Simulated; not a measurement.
Reactions of `NB(N)CO`.

Computed with an electronic-structure code on PBE0-D4/def2-TZVP structures; ΔE is electronic, products minus reactants. CCSD(T)/CBS adds triple-zeta CCSD(T) − MP2 to the extrapolated MP2 energy (def2 sets, frozen cores). This one scheme is used for every species, atoms too. Functionals use def2-TZVPP. Open shells (•) are unrestricted, without spin–orbit coupling. Spin–orbit coupling would lower the free atoms: a little for B, C, O. One conformer a species, not always the lowest.

```json
{"reaction": "`NB(N)CO` + H₂O → `NB(O)CO` + NH₃", "PBE0-D4 (kJ/mol)": "-21", "CCSD/CBS(def2) (kJ/mol)": "-21", "CCSD(T)/CBS(def2) (kJ/mol)": "-21"}
{"reaction": "`NB(N)CO` + CH₄ → `CCB(N)N` + H₂O", "PBE0-D4 (kJ/mol)": "-39", "CCSD/CBS(def2) (kJ/mol)": "-45", "CCSD(T)/CBS(def2) (kJ/mol)": "-46"}
{"reaction": "`NB(N)CO` + `O[SiH3]` → `OCO[SiH3]` + `NBN`", "PBE0-D4 (kJ/mol)": "45", "CCSD/CBS(def2) (kJ/mol)": "48", "CCSD(T)/CBS(def2) (kJ/mol)": "48"}
{"reaction": "`NB(N)CO` → `N[B]N`• + `[CH2]O`•", "PBE0-D4 (kJ/mol)": "406", "CCSD/CBS(def2) (kJ/mol)": "418", "CCSD(T)/CBS(def2) (kJ/mol)": "426"}
{"reaction": "`NB(N)CO` + H₂ → `CB(N)N` + H₂O", "PBE0-D4 (kJ/mol)": "-120", "CCSD/CBS(def2) (kJ/mol)": "-128", "CCSD(T)/CBS(def2) (kJ/mol)": "-125"}
{"reaction": "`NB(N)CO` + HCl → `NB(N)Cl` + CH₃OH", "PBE0-D4 (kJ/mol)": "-90", "CCSD/CBS(def2) (kJ/mol)": "-90", "CCSD(T)/CBS(def2) (kJ/mol)": "-89"}
{"reaction": "`NB(N)CO` + NH₃ → `NB(N)N` + CH₃OH", "PBE0-D4 (kJ/mol)": "-65", "CCSD/CBS(def2) (kJ/mol)": "-69", "CCSD(T)/CBS(def2) (kJ/mol)": "-66"}
{"reaction": "`NB(N)CO` + H₂S → `NB(N)S` + CH₃OH", "PBE0-D4 (kJ/mol)": "-55", "CCSD/CBS(def2) (kJ/mol)": "-53", "CCSD(T)/CBS(def2) (kJ/mol)": "-54"}
{"reaction": "`NB(N)CO` + `O[SiH3]` → `NB(N)O[SiH3]` + CH₃OH", "PBE0-D4 (kJ/mol)": "-109", "CCSD/CBS(def2) (kJ/mol)": "-115", "CCSD(T)/CBS(def2) (kJ/mol)": "-112"}
{"reaction": "`NB(N)CO` → B• + C• + 7 H• + 2 N• + O•", "PBE0-D4 (kJ/mol)": "4639", "CCSD/CBS(def2) (kJ/mol)": "4549", "CCSD(T)/CBS(def2) (kJ/mol)": "4618"}
```

Largest T1 diagnostic: 0.016, for `[CH2]O`•.

Wall times of runs on species here (2 to 14 atoms): PBE0-D4/def2-TZVPP single point (20 runs), 0.05 to 4.3 s each on 2 to 4 threads; CCSD(T)/def2-TZVPP single point (20 runs), 0.1 s to 3.1 min each on 2 to 4 threads, plus one NVIDIA H100 GPU for 2 of the runs; PBE0-D4/def2-TZVP relaxation (20 runs), 0.15 to 66 s each on 2 to 4 threads; PBE0-D4/def2-TZVP vibrational analysis (19 runs), 0.15 s to 2.5 min each on 2 to 4 threads. They ran on various AMD EPYC and Arm Neoverse processors (where recorded). Some hosts and some GPUs were shared, so the times are rough. The program was a development build.
